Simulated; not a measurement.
The inner images of a band of CH6B2S (10 atoms, charge 0, multiplicity 1) are given out of order.

These are results of an electronic-structure code, RKS PBE-D4/def2-SVP, not measurements.

First end point:

```xyz
10
Properties=species:S:1:pos:R:3
B -0.726 1.073 -0.202
C -0.352 -0.024 0.843
B 1.016 -0.440 0.173
S 1.147 -1.441 -1.308
H -1.514 0.829 -1.100
H -0.188 2.166 -0.185
H -0.133 0.386 1.848
H -1.076 -0.863 0.871
H 2.088 -0.020 0.560
H -0.178 -1.717 -1.497
```

Last end point:

```xyz
10
Properties=species:S:1:pos:R:3
B -0.724 1.079 -0.201
C -0.354 -0.024 0.839
B 1.015 -0.441 0.170
S 1.147 -1.450 -1.304
H -0.183 2.170 -0.177
H -1.513 0.842 -1.098
H -0.135 0.381 1.847
H -1.079 -0.861 0.863
H 2.086 -0.019 0.555
H -0.178 -1.728 -1.491
```

Put them in order from the first end to the last, with their energies above the first end.
A.
```xyz
10
Properties=species:S:1:pos:R:3
B -1.011 1.078 -0.220
C -0.405 -0.107 0.604
B 1.131 -0.322 0.387
S 1.891 -1.238 -0.952
H -1.929 1.746 0.222
H -0.621 1.310 -1.351
H -0.715 -0.082 1.667
H -0.973 -0.936 0.100
H 1.954 0.183 1.128
H 0.761 -1.682 -1.581
```
B.
```xyz
10
Properties=species:S:1:pos:R:3
B -1.013 0.998 -0.246
C -0.520 -0.244 0.562
B 1.054 -0.244 0.437
S 1.977 -0.992 -0.903
H -1.431 1.997 0.309
H -0.965 0.991 -1.464
H -0.821 -0.210 1.627
H -0.900 -1.160 0.058
H 1.771 0.308 1.249
H 0.931 -1.494 -1.626
```
C.
```xyz
10
Properties=species:S:1:pos:R:3
B -0.909 1.206 -0.104
C -0.400 -0.133 0.524
B 1.092 -0.402 0.143
S 1.648 -1.576 -1.091
H -2.092 1.367 -0.352
H -0.149 2.134 -0.318
H -0.428 0.184 1.602
H -1.119 -0.968 0.404
H 2.002 0.238 0.635
H 0.437 -2.101 -1.441
```
D.
```xyz
10
Properties=species:S:1:pos:R:3
B -0.962 1.165 -0.170
C -0.381 -0.105 0.554
B 1.133 -0.369 0.276
S 1.790 -1.437 -1.003
H -2.114 1.497 0.056
H -0.324 1.826 -0.971
H -0.619 0.023 1.636
H -1.064 -0.927 0.223
H 2.009 0.204 0.899
H 0.615 -1.929 -1.498
```
E.
```xyz
10
Properties=species:S:1:pos:R:3
B -0.821 1.213 -0.092
C -0.398 -0.085 0.660
B 1.031 -0.390 0.072
S 1.393 -1.622 -1.176
H -1.713 1.197 -0.922
H -0.233 2.261 0.109
H -0.209 0.181 1.725
H -1.111 -0.926 0.563
H 2.011 0.245 0.410
H 0.134 -2.125 -1.347
```

E (+0.9 kJ/mol), C (+7.9 kJ/mol), D (+16.4 kJ/mol), A (+11.2 kJ/mol), B (+4.3 kJ/mol).

Time of the run: 5.6 min on 1 thread of Intel(R) Xeon(R) Processor @ 2.50GHz (Skylake/Cascade Lake) (shared host), peak memory 0.13 GiB.
